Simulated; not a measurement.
Program: an electronic-structure code.

The input (input.yaml):

```yaml
crystal:
  periodic: [false, false, false]
  atoms:
    - { symbol: Al, position_ang: [-0.025962, 0.0, -0.15621] }
    - { symbol: F, position_ang: [-0.074148, 0.0, 1.490993] }
    - { symbol: H, position_ang: [1.342543, 0.0, -0.888502] }
    - { symbol: Cl, position_ang: [-1.856364, 0.0, -1.157963] }
    - { symbol: Cl, position_ang: [0.033732, 0.0, 4.496682] }
magnetization:
  spin_polarized: true
  initial_magnetization: 1
basis:
  gaussian: { orbitals: def2-SVP }
hamiltonian:
  xc: hf
neb:
  order_check: false
  images: 9
  f_tol: 0.03
  max_iterations: 8
  final_atoms:
    - { symbol: Al, position_ang: [-0.025962, 0.0, -0.15621] }
    - { symbol: F, position_ang: [-0.074148, 0.0, 1.490993] }
    - { symbol: H, position_ang: [1.342543, 0.0, -0.888502] }
    - { symbol: Cl, position_ang: [-1.856364, 0.0, -1.157963] }
    - { symbol: Cl, position_ang: [0.033732, 0.0, 4.496682] }
  initial_path: idpp
```

Command:

```bash
$ dft run input.yaml --threads 1 --pin off --max-ram 2048MiB --backend cpu --events-out ev --progress --plain --runs-dir out
```

Question: What does the program answer?

Answer: The input was rejected before any iteration.

```
Error: invalid value for `neb.final_atoms`: is identical to crystal.atoms — the two endpoints must differ for a path to exist
```

Cost: the run behind this (5 atoms in its input) lasted 0.03 s of wall time on one thread of Arm Neoverse V1. The host was shared, and the program was a development build.
